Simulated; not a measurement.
Pulling on the Si3–H4 bond in GeH4Si (SMILES [SiH3][GeH]) (multiplicity 1 held, fragments rigid). Energies count from the point at 1.489 Å.
Geometry at that point (charge 0, multiplicity 1):
```csv
atom,x (Å),y (Å),z (Å)
Ge,0.0269,0.6789,0.5501
H,-0.4443,1.5532,-0.7038
Si,-0.0212,-1.2964,-0.9339
H,0.9083,-1.0877,-2.0778
H,-1.3924,-1.4771,-1.4849
H,0.3664,-2.5625,-0.2613
```

Restricted levels (R-, RO-) in cc, def2 and unpolarised 6-31G sets keep to the state of the molecule at rest. Unrestricted levels (U-) break spin symmetry where that is lower. Curves can end on different states.

Frozen-core correlation. Filled d and f shells under p-block atoms count as core.

The values were computed with an electronic-structure code (Gaussian basis) for Hartree–Fock, density functionals and correlated methods. Values without a source in brackets are computed.

**Question.** One of these levels gives 81.40 kcal/mol for the energy at R = 4.764 Å. Which one is it?
A. R-CCSD/def2-SVP
B. R-MP2/def2-SVP
C. U-SCS-MP2/def2-SVP

**Answer.** C, U-SCS-MP2/def2-SVP. The others give 112.51 (R-MP2/def2-SVP), 92.82 (R-CCSD/def2-SVP). This far out, restricted CCSD, like restricted MP2, ends too high because its closed-shell reference cannot describe the broken bond: that is a failure of the method, not the bond's true energy.

Doubts at one or more of the structures used: a restricted determinant that unrestricted orbitals would lower (R-MP2/def2-SVP, R-CCSD/def2-SVP); a spin-contaminated determinant (U-SCS-MP2/def2-SVP); other coupled-cluster roots lie near (R-CCSD/def2-SVP); T1 above 0.05 (R-CCSD/def2-SVP).

The program is a first-principles code.
